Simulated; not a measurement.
```yaml
crystal:
  periodic: [false, false, false]
  atoms:
    - {symbol: C, position_ang: [0.059739, 1.148229, -0.620978]}
    - {symbol: C, position_ang: [0.621071, -0.001125, -1.012050]}
    - {symbol: In, position_ang: [-0.593921, -1.938070, -1.000194]}
    - {symbol: O, position_ang: [-0.317766, -1.228149, 1.509125]}
    - {symbol: H, position_ang: [0.560917, 2.116760, -0.660611]}
    - {symbol: H, position_ang: [-0.969987, 1.196356, -0.255244]}
    - {symbol: H, position_ang: [1.646039, 0.083746, -1.385168]}
    - {symbol: H, position_ang: [-0.980867, -1.042865, 2.178728]}
    - {symbol: H, position_ang: [0.063274, -0.381182, 1.229191]}
basis:
  gaussian: {orbitals: def2-TZVPP, final_grid: {core_spheres: 8, valence_spheres: 7, degree: 23}, point_charges: [{charge: 0.50, position_ang: [5.073, -0.034, -0.093]}]}
magnetization: {spin_polarized: true, initial_magnetization: 1}
hamiltonian: {xc: {name: SPW92}}
scf: {lower_state_search: light}
output: {forces: true}
```

```sh
$ dft run in.yaml --threads 2 --pin off --events-out ev --progress --plain --max-ram 4352MiB
```

Shortened log:

```
Error: a molecule whose nuclei and cores have a total charge of 46 cannot have a net charge of 0 together with 1 unpaired electrons
```

Problem. Something in this input is off. What?

Solution. The number of unpaired electrons doesn't fit the electron count. The program refused the input.
